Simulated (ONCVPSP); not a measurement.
# PBEsol ONCV dataset for Hf (Z = 72), scalar-relativistic all-electron reference.

ONCVPSP 4.0.1 input, shortened (lines: element, Z, core and valence counts, functional; n l f; lmax; l rc ep ncon nbas qcut; lloc lpopt rc5 dvloc0; l nproj debl; icmod fcfact rcfact), PBEsol, scalar-relativistic:

```
  Hf 72.00   10    5  -116133      upf
    1    0    2.00
    2    0    2.00
    2    1    6.00
    3    0    2.00
    3    1    6.00
    3    2   10.00
    4    0    2.00
    4    1    6.00
    4    2   10.00
    4    3   14.00
    5    0    2.00
    5    1    6.00
    5    2    2.00
    6    0    1.75
    6    1    0.25
    2
    0    2.20    0.00    4    8    5.50
    1    1.95    0.00    4    7    9.00
    2    2.55    0.00    3    7    6.00
    4    5    1.60    0.00
    0    2    1.60
    1    2    1.20
    2    2    2.80
    3    3.25    1.10
```

Does the generator finish with these settings?

Yes, a potential is produced and its reference levels are reproduced.

Estimate the cutoffs (Ha) at which the residual kinetic energy of the hardest occupied pseudo-wave falls to 1 and 0.1 mHa per electron.

22 Ha and 27 Ha.

Does the potential have ghost states?

No bound ghost flagged; no localised positive-energy state flagged.

Which valence shell sets the plane-wave cutoff?

5p: 22 Ha for 1 mHa per electron, against 12 Ha for 6p.

Tests: 5s2 5p6 5d2 6s2 6p0; 5s2 5p6 5d2 6s1 6p0; 5s2 5p6 5d2 6s0 6p0; 5s2 5p6 5d2 6s0 6p2. Which has the largest error in its energy relative to the reference configuration, and how large is it?

5s2 5p6 5d2 6s1 6p0, with -2.5 meV (all-electron minus pseudo) on +7.06 eV.

The ONCVPSP run behind this took 8 s of wall time on one thread (processor not recorded).
